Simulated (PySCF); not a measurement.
Isomers of C7H14NOP.

All values: PBE0/pcSseg-1 (PySCF) at GFN2-xTB geometries, gas phase, one conformer each.

Question: Rank by dipole moment, highest first.
A. `[CH3:1][P:2]([CH2:3][CH2:4][C:5]#[N:6])[CH2:7][CH2:8][CH2:9][OH:10]` with C1–P2–C3–C4 -80°, P2–C3–C4–C5 -177°, C1–P2–C7–C8 76°, P2–C7–C8–C9 178°, C7–C8–C9–O10 65°
B. `[CH3:1][N:2]=[P:3]1([CH3:4])[CH2:5][CH2:6][C:7](=[O:8])[CH2:9][CH2:10]1` with N2–P3–C5–C6 -65°, P3–C5–C6–C7 -62°, C5–C6–C7–O8 -116°, C6–C7–C9–C10 -67°
C. `[CH3:1][C:2]([CH3:3])([CH3:4])[P@@:5]([CH3:6])(=[O:7])[CH2:8][C:9]#[N:10]` with C2–P5–C8–C9 63°
D. `[CH3:1][C:2](=[O:3])[CH2:4]/[P:5]=[C:6](/[CH3:7])[N:8]([CH3:9])[CH3:10]` with C1–C2–C4–P5 -75°, C2–C4–P5–C6 -57°
E. `[CH3:1][CH:2]([CH3:3])[CH2:4][P@@:5]([CH3:6])(=[O:7])[CH2:8][C:9]#[N:10]` with C1–C2–C4–P5 -65°, C2–C4–P5–C6 -155°, C4–P5–C8–C9 49°
F. `[CH3:1][N:2]([CH3:3])[P:4]1[CH2:5][CH2:6][C:7](=[O:8])[CH2:9][CH2:10]1` with C1–N2–P4–C5 -69°, N2–P4–C5–C6 -157°, P4–C5–C6–C7 64°, C5–C6–C7–O8 119°, C6–C7–C9–C10 61°

Answer: A (5.12 D), B (3.32 D), F (3.00 D), D (2.01 D), C (1.50 D), E (0.80 D).

Question: Rank by the lowest Hirshfeld charge on any atom, lowest value first.
A. `[CH3:1][CH2:2][CH2:3][P:4]([CH2:5][OH:6])[CH2:7][CH2:8][C:9]#[N:10]` with C1–C2–C3–P4 176°, C2–C3–P4–C5 -176°, C3–P4–C5–O6 70°, P4–C5–O6–H 62°, C3–P4–C7–C8 179°
B. `[CH3:1][N:2]=[P:3]1([CH3:4])[CH2:5][CH2:6][C:7](=[O:8])[CH2:9][CH2:10]1` with N2–P3–C5–C6 -65°, P3–C5–C6–C7 -62°, C5–C6–C7–O8 -116°, C6–C7–C9–C10 -67°
C. `[CH3:1][CH2:2][P@@:3](=[NH:4])([C:5]([CH3:6])=[O:7])[CH:8]1[CH2:9][CH2:10]1` with C1–C2–P3–N4 68°, C2–P3–C5–C6 -125°, C2–P3–C8–C9 166°
D. `[CH3:1][CH2:2][P:3]1(=[NH:4])[CH2:5][CH2:6][C:7](=[O:8])[CH2:9][CH2:10]1` with C1–C2–P3–N4 49°, C2–P3–C5–C6 169°, P3–C5–C6–C7 -65°, C5–C6–C7–O8 -113°, C6–C7–C9–C10 -64°

Answer: D (-0.403 e), C (-0.391 e), B (-0.317 e), A (-0.234 e).

Question: Rank by the highest Hirshfeld charge on any atom, highest value first.
A. `[CH3:1][C:2](=[O:3])[CH2:4]/[P:5]=[C:6](/[CH3:7])[N:8]([CH3:9])[CH3:10]` with C1–C2–C4–P5 -75°, C2–C4–P5–C6 -57°
B. `[CH3:1][P:2]([CH2:3][CH2:4][C:5]#[N:6])[CH2:7][CH2:8][CH2:9][OH:10]` with C1–P2–C3–C4 -80°, P2–C3–C4–C5 -177°, C1–P2–C7–C8 76°, P2–C7–C8–C9 178°, C7–C8–C9–O10 65°
C. `[CH3:1][CH2:2][C:3]([CH3:4])([CH3:5])[P@H:6](=[O:7])[CH2:8][C:9]#[N:10]` with C1–C2–C3–C4 -175°, C2–C3–P6–O7 -40°, C3–P6–C8–C9 -53°
D. `[CH3:1][CH2:2][P@@:3](=[NH:4])([C:5]([CH3:6])=[O:7])[CH:8]1[CH2:9][CH2:10]1` with C1–C2–P3–N4 68°, C2–P3–C5–C6 -125°, C2–P3–C8–C9 166°
E. `[CH3:1][CH:2]([CH3:3])[CH2:4][P@@:5]([CH3:6])(=[O:7])[CH2:8][C:9]#[N:10]` with C1–C2–C4–P5 -65°, C2–C4–P5–C6 -155°, C4–P5–C8–C9 49°
F. `[CH3:1][CH2:2][P:3]1(=[NH:4])[CH2:5][CH2:6][C:7](=[O:8])[CH2:9][CH2:10]1` with C1–C2–P3–N4 49°, C2–P3–C5–C6 169°, P3–C5–C6–C7 -65°, C5–C6–C7–O8 -113°, C6–C7–C9–C10 -64°

Answer: E (+0.454 e), C (+0.424 e), F (+0.404 e), D (+0.390 e), B (+0.169 e), A (+0.158 e).

All values together:

| SMILES | μ (D) | HOMO (eV) | LUMO (eV) | lowest IAO charge (e) | highest IAO charge (e) | lowest Hirshfeld charge (e) | highest Hirshfeld charge (e) |
| --- | --- | --- | --- | --- | --- | --- | --- |
| CN=P1(C)CCC(=O)CC1 | 3.32 | -6.05 | -0.52 | -0.834 (N) | +1.335 (P) | -0.317 (N) | +0.406 (P) |
| CC(C)(C)[P@@](C)(=O)CC#N | 1.50 | -7.81 | 0.39 | -0.928 (O) | +1.510 (P) | -0.394 (O) | +0.449 (P) |
| CN(C)P1CCC(=O)CC1 | 3.00 | -5.89 | -0.44 | -0.452 (N) | +0.581 (P) | -0.239 (O) | +0.178 (P) |
| CC[P@@](=N)(C(C)=O)C1CC1 | 1.96 | -6.62 | -1.07 | -0.999 (N) | +1.267 (P) | -0.391 (N) | +0.390 (P) |
| CP(CCC#N)CCCO | 5.12 | -6.89 | 0.57 | -0.610 (C) | +0.479 (P) | -0.237 (N) | +0.169 (H) |
| CCCP(CO)CCC#N | 3.25 | -7.12 | 0.16 | -0.537 (O) | +0.439 (P) | -0.234 (N) | +0.164 (H) |
| CCC(C)(C)[P@H](=O)CC#N | 1.64 | -7.98 | 0.27 | -0.919 (O) | +1.395 (P) | -0.385 (O) | +0.424 (P) |
| CC(=O)C/P=C(/C)N(C)C | 2.01 | -5.47 | -0.73 | -0.482 (C) | +0.392 (C) | -0.238 (O) | +0.158 (C) |
| CC(C)C[P@@](C)(=O)CC#N | 0.80 | -8.01 | 0.37 | -0.918 (O) | +1.527 (P) | -0.392 (O) | +0.454 (P) |
| CCP1(=N)CCC(=O)CC1 | 3.63 | -6.55 | -0.51 | -1.008 (N) | +1.333 (P) | -0.403 (N) | +0.404 (P) |

Conformers: `[CH3:1][N:2]=[P:3]1([CH3:4])[CH2:5][CH2:6][C:7](=[O:8])[CH2:9][CH2:10]1` with N2–P3–C5–C6 -65°, P3–C5–C6–C7 -62°, C5–C6–C7–O8 -116°, C6–C7–C9–C10 -67°; `[CH3:1][C:2]([CH3:3])([CH3:4])[P@@:5]([CH3:6])(=[O:7])[CH2:8][C:9]#[N:10]` with C2–P5–C8–C9 63°; `[CH3:1][N:2]([CH3:3])[P:4]1[CH2:5][CH2:6][C:7](=[O:8])[CH2:9][CH2:10]1` with C1–N2–P4–C5 -69°, N2–P4–C5–C6 -157°, P4–C5–C6–C7 64°, C5–C6–C7–O8 119°, C6–C7–C9–C10 61°; `[CH3:1][CH2:2][P@@:3](=[NH:4])([C:5]([CH3:6])=[O:7])[CH:8]1[CH2:9][CH2:10]1` with C1–C2–P3–N4 68°, C2–P3–C5–C6 -125°, C2–P3–C8–C9 166°; `[CH3:1][P:2]([CH2:3][CH2:4][C:5]#[N:6])[CH2:7][CH2:8][CH2:9][OH:10]` with C1–P2–C3–C4 -80°, P2–C3–C4–C5 -177°, C1–P2–C7–C8 76°, P2–C7–C8–C9 178°, C7–C8–C9–O10 65°; `[CH3:1][CH2:2][CH2:3][P:4]([CH2:5][OH:6])[CH2:7][CH2:8][C:9]#[N:10]` with C1–C2–C3–P4 176°, C2–C3–P4–C5 -176°, C3–P4–C5–O6 70°, P4–C5–O6–H 62°, C3–P4–C7–C8 179°; `[CH3:1][CH2:2][C:3]([CH3:4])([CH3:5])[P@H:6](=[O:7])[CH2:8][C:9]#[N:10]` with C1–C2–C3–C4 -175°, C2–C3–P6–O7 -40°, C3–P6–C8–C9 -53°; `[CH3:1][C:2](=[O:3])[CH2:4]/[P:5]=[C:6](/[CH3:7])[N:8]([CH3:9])[CH3:10]` with C1–C2–C4–P5 -75°, C2–C4–P5–C6 -57°; `[CH3:1][CH:2]([CH3:3])[CH2:4][P@@:5]([CH3:6])(=[O:7])[CH2:8][C:9]#[N:10]` with C1–C2–C4–P5 -65°, C2–C4–P5–C6 -155°, C4–P5–C8–C9 49°; `[CH3:1][CH2:2][P:3]1(=[NH:4])[CH2:5][CH2:6][C:7](=[O:8])[CH2:9][CH2:10]1` with C1–C2–P3–N4 49°, C2–P3–C5–C6 169°, P3–C5–C6–C7 -65°, C5–C6–C7–O8 -113°, C6–C7–C9–C10 -64°.

Run times: 10 timed runs behind this (PBE0/pcSseg-1 NMR shielding; inputs of 24 atoms) needed 33 s to 1.9 min of wall time each (median 63 s), on one thread of various AMD EPYC and Arm Neoverse processors (where recorded). Some hosts were shared with other jobs.
